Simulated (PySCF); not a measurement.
## AcCl₄⁻: one-bond stretch

Computed with B3LYP in PySCF with Ac Stuttgart RSC 1997 with ECP60, Cl def2-SVP; scalar-relativistic core potentials, no spin–orbit coupling; density-fitted integrals.

Rigid scan from the singlet minimum (Ac–Cl 2.772 Å (×4); Cl–Ac–Cl 109.5° (×6)). Coordinate: the bond from Ac to the last atom (Cl) scaled, the rest fixed. Energies in kJ/mol from the minimum.

Question: Predict the curve at 0.92, 0.96, 1.00, 1.05, 1.12, 1.20, 1.35, 1.55, 1.80, 2.20.

Answer: 
| scale of one bond | E (kJ/mol) | dipole size (D, about the centre of mass) |
| --- | --- | --- |
| 0.92 | 24.4 | 1.29 |
| 0.96 | 5.4 | 0.63 |
| 1.00 | 0.0 | 0.00 |
| 1.05 | 6.1 | 0.76 |
| 1.12 | 28.1 | 1.79 |
| 1.20 | 61.7 | 2.92 |
| 1.35 | 127.8 | 4.95 |
| 1.55 | 204.1 | – |
| 1.80 | 276.7 | – |
| 2.20 | 349.3 | – |

At long bonds a restricted determinant can lie too high, and another spin state can fall below this curve.

The basis has no diffuse functions, which an anion would want. No spin–orbit coupling is included, which matters more the heavier the element.

Other isomers or separated fragments may lie lower.

The PySCF run behind this (5 atoms in its input) needed 48 s (wall time) on 8 threads (processor not recorded).
